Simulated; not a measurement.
Consider the ligand exchange at the Si–C bond: `F[SiH2]C#C[SiH2]Cl` + `BNC` → `BN(C)[SiH2]Cl` + `C#C[SiH2]F`.

Isolated molecules relaxed with PBE0-D4/def2-TZVP; ΔE leaves out vibrations. CBS: MP2 limit from def2 TZ/QZ plus the TZ coupled-cluster correction, frozen cores. This one scheme is used for every species. DFT in def2-TZVPP. HSE06 is defined as in plane-wave codes. Each species was taken in one conformer, which may not be the lowest.

| level | ΔE (kcal/mol) | difference from CCSD(T)/CBS |
| --- | --- | --- |
| LDA (SPW92) | -2.3 | 1.3 |
| r2SCAN-D4 | -2.0 | 1.6 |
| PBE0-D4 | -1.9 | 1.7 |
| r2SCAN0-D4 | -2.7 | 0.9 |
| BHLYP-D4 | -3.4 | 0.2 |
| revPBE | 1.2 | 4.8 |
| HSE06 | -0.9 | 2.7 |
| CAM-B3LYP | -2.1 | 1.5 |
| RPA@PBE/def2-TZVPP | -3.2 | 0.4 |
| MP2/def2-SVP | -2.3 | 1.3 |
| CCSD(T)/CBS | -3.6 | 0 |

Largest T1 diagnostic among the species: 0.012.

The D4 term adds −1.8 kcal/mol with B3LYP and −1.0 kcal/mol with PBE0; it sums over pairs of atoms, weighted by their polarisabilities, and B3LYP, whose exchange is more repulsive, gets the larger term. In def2-TZVPP, CCSD(T) changes the Hartree–Fock value by −1.0 kcal/mol (the triples alone add −0.0 kcal/mol) and MP2 changes it by −1.1 kcal/mol.

B3LYP here is the variant with VWN-RPA as its local correlation; programs differ in this.

CCSD(T)/CBS has its own doubt, a few kJ/mol and more with outer-core shells, so smaller differences from it don't rank the levels.

Wall-clock times of runs on species here (7 to 12 atoms): PBE0-D4/def2-TZVPP single point (4 runs), 0.85 to 5.5 s each; CCSD(T)/def2-SVP single point (4 runs), 0.6 to 7.5 s each; PBE0-D4/def2-TZVP relaxation (4 runs), 4.7 to 40 s each; PBE0-D4/def2-TZVP vibrational analysis (4 runs), 28 s to 4.4 min each. They ran on 2 to 4 threads of Arm Neoverse V2 or Intel Xeon Platinum 8259CL (where recorded). Some hosts were shared, so the times are rough. The program was a development build.
